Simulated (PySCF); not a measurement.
# Telling isomers of C$_{8}$H$_{16}$ apart by NMR

PySCF 2.14 calculation with structure optimised with PBE0-D3(BJ)/def2-SVP and NMR shieldings at PBE0/pcSseg-1/GIAO; one conformer, fast rotation and ring inversion assumed for equivalent nuclei, no relativistic terms, in vacuum.

Scale: $^{1}$H, $^{13}$C against TMS (reference shieldings calculated alike). Where no couplings were computed, multiplicities follow the n + 1 count of equivalent neighbours, and m marks all less simple cases (inequivalent or close neighbours, rings, F or P nearby). Shifts are as computed. Against solution values, carbons near 30 ppm lie about +2 ppm off and those near 130 ppm about +5 ppm. Of 1211 compounds with measured shifts, 218 miss one by over three times the rms of a fit or turn the order of signals round; such compounds aren't used in these exercises.

(1) Tabulate the signals of `C[C@H]1CC[C@H](C)CC1`, `CC(C)=C(C)C(C)C`, `C=C(C)CC(C)(C)C` and their relative energies.

(2) What is the quickest way to tell CC(C)=C(C)C(C)C from C=C(C)CC(C)(C)C?

(3) What is the quickest way to tell C[C@H]1CC[C@H](C)CC1 from C=C(C)CC(C)(C)C?

(4) What is the quickest way to tell C[C@H]1CC[C@H](C)CC1 from CC(C)=C(C)C(C)C?

Answers

(1) 
| SMILES | carbon types | δC | δH | E rel. (kcal/mol) |
| --- | --- | --- | --- | --- |
| C[C@H]1CC[C@H](C)CC1 | 2×CH 4×CH2 2×CH3 | 37.1, 34.0, 24.4 | 1.52 (m, 4H), 0.96 (m, 2H), 0.90 (m, 6H), 0.78 (m, 4H) | 0.0 |
| CC(C)=C(C)C(C)C | 2×C 1×CH 5×CH3 | 140.5, 131.0, 32.4, 22.0, 21.7, 20.5, 13.6 | 2.86 (sept, 1H), 1.74 (s, 3H), 1.71 (s, 3H), 1.64 (s, 3H), 0.93 (d, 6H) | 23.4 |
| C=C(C)CC(C)(C)C | 2×C 2×CH2 4×CH3 | 153.0, 122.3, 51.9, 31.8, 31.1, 28.8 | 5.34 (br s, 1H), 4.90 (br s, 1H), 1.83 (s, 3H), 1.76 (s, 2H), 0.91 (s, 9H) | 23.8 |

Energies are electronic energies at PBE0/pcSseg-1 on these geometries, without zero-point or thermal terms, each for the one conformer computed, which needn't be the lowest.

(2) Count the carbon signals: 7 against 6. The first has an allylic sp3 CH at 32.4 ppm, the second a terminal =CH2 carbon at 122.3 ppm. Their most deshielded carbons lie at 140.5 and 153.0 ppm. In the proton spectra the most deshielded non-exchanging signals are 2.86 (sept, 1H) and 5.34 (br s, 1H).

(3) Count the carbon signals: 3 against 6. The first has an sp3 CH in a ring at 34.0 ppm, the second a fully substituted alkene carbon (C) at 153.0 ppm. Their most deshielded carbons lie at 37.1 and 153.0 ppm. In the proton spectra the most deshielded non-exchanging signals are 1.52 (m, 4H) and 5.34 (br s, 1H).

(4) Count the carbon signals: 3 against 7. The first has an sp3 CH2 in a ring at 37.1 ppm, the second a fully substituted alkene carbon (C) at 140.5 ppm. In the proton spectra the most deshielded non-exchanging signals are 1.52 (m, 4H) and 2.86 (sept, 1H).

Run times: 3 timed runs behind this (PBE0/pcSseg-1 NMR shielding; inputs of 24 atoms) took 32 to 44 s of wall time each, on one thread (processor not recorded).
